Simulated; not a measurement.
The numbers below are computed, except where a source is named.
O IV, 5 electrons, occupied as [He] 2s2 2p0.5 3s0.5 (fractional occupations, a model configuration). Code: a radial shooting solver on a logarithmic mesh with Libxc functionals. Model: scalar-relativistic Kohn-Sham, PBEsol, spin-polarised, spherical densities, finite nucleus; open shells are filled with parallel spins first; Fermi nuclear charge, rms radius 2.6991 fm.

Normalised radial functions P(r) = r R(r), r in bohr:

```
   r/bohr * 1s down, o 2s up, + 2p down (the largest magnitude, 2.01, reaches the edge; | marks zero, & curves that meet)
 0.007019                             +o  *
 0.007914                             +o  *
 0.008852                             +o   *
 0.009901                             +o   *
  0.01107                             + o   *
  0.01249                             + o    *
  0.01397                             + o    *
  0.01562                             + o     *
  0.01747                             + o      *
   0.0197                             +  o      *
  0.02204                             +  o       *
  0.02465                             +  o        *
  0.02779                             +   o        *
  0.03108                             +   o         *
  0.03477                             +   o          *
  0.03889                             +    o           *
  0.04384                             +    o            *
  0.04904                             |+   o             *
  0.05485                             |+    o              *
  0.06135                             |+    o               *
  0.06917                             |+    o                *
  0.07737                             |+    o                 *
  0.08654                             |+     o                 *
   0.0968                             | +    o                  *
   0.1091                             | +    o                   *
   0.1221                             |  +   o                   *
   0.1365                             |  +  o                    *
    0.154                             |   + o                    *
   0.1722                             |   +o                    *
   0.1926                             |   o+                   *
   0.2154                             |  o  +                *
   0.2429                             | o    +             *
   0.2717                             o       +          *
   0.3039                           o |        +       *
   0.3399                         o   |         +   *
   0.3832                       o     |          +*
   0.4286                     o       |        *  +
   0.4794                   o         |      *    +
   0.5406                  o          |    *       +
   0.6046                o            |   *         +
   0.6763               o             |  *          +
   0.7564               o             | *           +
   0.8529               o             |*           +
    0.954               o             *           +
    1.067                o            *          +
    1.193                  o          *         +
    1.346                    o        *       +
    1.505                      o      *      +
    1.684                       o     *    +
    1.883                         o   *   +
    2.123                          o  *  +
    2.375                           o * +
    2.656                            o*+
    2.995                             &+
     3.35                             &
    3.747                             &
    4.191                             &
    4.725                             &
    5.285                             &
    5.911                             &
    6.612                             &
    7.455                             &
    8.338                             &
```

1s down: eigenvalue -594.11 eV, 0 radial nodes, <r> = 0.199 bohr, 90 % of the charge inside 0.356 bohr. 2s up: eigenvalue -85.660 eV, 1 radial node at r = 0.273 bohr, <r> = 0.957 bohr, 90 % of the charge inside 1.48 bohr. 2p down (empty): eigenvalue -69.667 eV, 0 radial nodes, <r> = 0.896 bohr, 90 % of the charge inside 1.46 bohr.

Timing: the run behind this took 0.07 s of wall time on one thread (processor not recorded).
